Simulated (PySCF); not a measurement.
Sn(CF3)(Me)3, C4H9F3Sn, SMILES [CH3][Sn]([CH3])([CH3])[C](F)(F)F, GFN2-xTB optimised geometry.

```
17

C      1.90    -0.10     0.00
Sn    -0.30    -0.10     0.00
C     -1.20     1.90     0.00
C     -1.20    -1.49     1.44
C     -0.86    -0.97    -2.04
F     -2.19    -0.96    -2.27
F     -0.31    -0.30    -3.08
F     -0.48    -2.26    -2.20
H      2.27     0.49    -0.83
H      2.27     0.31     0.93
H      2.27    -1.12    -0.11
H     -0.77     2.49    -0.80
H     -2.27     1.82    -0.15
H     -1.00     2.39     0.95
H     -0.96    -1.18     2.45
H     -0.81    -2.49     1.28
H     -2.27    -1.51     1.32
```

Density from PBE0/def2-SVP, def2 effective core potentials past Kr run with PySCF 2.14.0 at that geometry. The core electrons that the potentials of Sn replace are not part of the density.

Minimum of the electron density along straight lines between bonded atoms, close to the bond critical point (lines longer than 1.1 times the sum of covalent radii, or with two minima, are not listed):

```csv
bond,length / Å,ρ at the minimum / e bohr⁻³,∇²ρ there / e bohr⁻⁵,position (fraction from the first atom)
C1–Sn2,2.196,0.094,0.12,0.50
Sn2–C3,2.196,0.094,0.12,0.50
Sn2–C4,2.196,0.094,0.12,0.50
Sn2–C5,2.291,0.084,0.15,0.48
C5–F6,1.349,0.266,-0.14,0.34
C5–F7,1.349,0.266,-0.14,0.34
C5–F8,1.349,0.266,-0.14,0.34
C1–H9,1.085,0.274,-1.00,0.63
C1–H10,1.084,0.274,-1.00,0.63
C1–H11,1.085,0.274,-1.00,0.63
C3–H12,1.085,0.274,-1.00,0.63
C3–H13,1.085,0.274,-1.00,0.63
C3–H14,1.084,0.274,-1.00,0.63
C4–H15,1.084,0.274,-1.00,0.63
C4–H16,1.085,0.274,-1.00,0.63
C4–H17,1.085,0.274,-1.00,0.63
```
